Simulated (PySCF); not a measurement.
Precursor series Mo OH-CH3. Gas-phase values, no solvent. One relaxed conformer stands for each flexible species; it need not be the lowest.

All values below come from PySCF with B3LYP-D3(BJ)/def2-TZVP // BP86-D3(BJ)/def2-SVP. All candidates: neutral, multiplicity 1. B3LYP has the VWN-RPA correlation part, as in Gaussian. 

| Property | Value |
|---|---|
| HOMO | -7.13 eV |
| HOMO–LUMO gap | 4.23 eV |
| LUMO | -2.89 eV |

Name which member has these values.
A. [Mo(OH)6]
B. [Mo(OH)2(CH3)4]
C. [Mo(OH)(CH3)5]
D. [Mo(OH)3(CH3)3]

D, [Mo(OH)3(CH3)3]. The others give [Mo(OH)(CH3)5]: -6.99 eV, 4.61 eV, -2.38 eV; [Mo(OH)2(CH3)4]: -7.14 eV, 4.70 eV, -2.44 eV; [Mo(OH)6]: -8.57 eV, 4.66 eV, -3.91 eV
